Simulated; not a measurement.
Values are calculated unless marked as measured or tabulated.
Species: H. Configuration: 1s1.

Code: a radial shooting solver on a logarithmic mesh with Libxc functionals. Model: scalar-relativistic Kohn-Sham, LDA (Slater exchange, Perdew-Wang correlation), spin-polarised, spherical densities, finite nucleus; open shells are filled with parallel spins first; Gaussian nuclear charge, rms radius 0.8783 fm.

Energy parts (eV):
| part | energy |
|---|---|
| total | -13.027 |
| kinetic | 12.699 |
| electron-nucleus | -26.277 |
| Hartree | 8.120 |
| exchange-correlation | -7.568 |

Orbitals (lengths in bohr, moments of r in powers of bohr):
| orbital | occ. | eigenvalue (eV) | <r> |
|---|---|---|---|
| 1s up | 1 | -7.3204 | 1.581 |

The highest occupied level is 1s up at -7.320 eV. For comparison, the ionisation energy in NIST's Atomic Spectra Database is 13.598 eV (theoretical). In exact Kohn-Sham theory the highest level is minus the ionisation energy, but local and semilocal functionals leave it too shallow, through self-interaction and a potential that decays too fast; potentials with the right tail come closer. Spin moment in Bohr magnetons: 1. The spin density at the nucleus is 0.3025 e/bohr^3 (1s 0.3025). The electron density at the nucleus is 0.3025 e/bohr^3 (large components only). The density falls to 0.001 e/bohr^3 at r = 2.95 bohr.

Run on one thread of a shared host, so times are rough (Arm Neoverse V2): 0.03 s of CPU time, 0.03 s wall, 13 iterations on 2208 mesh points.
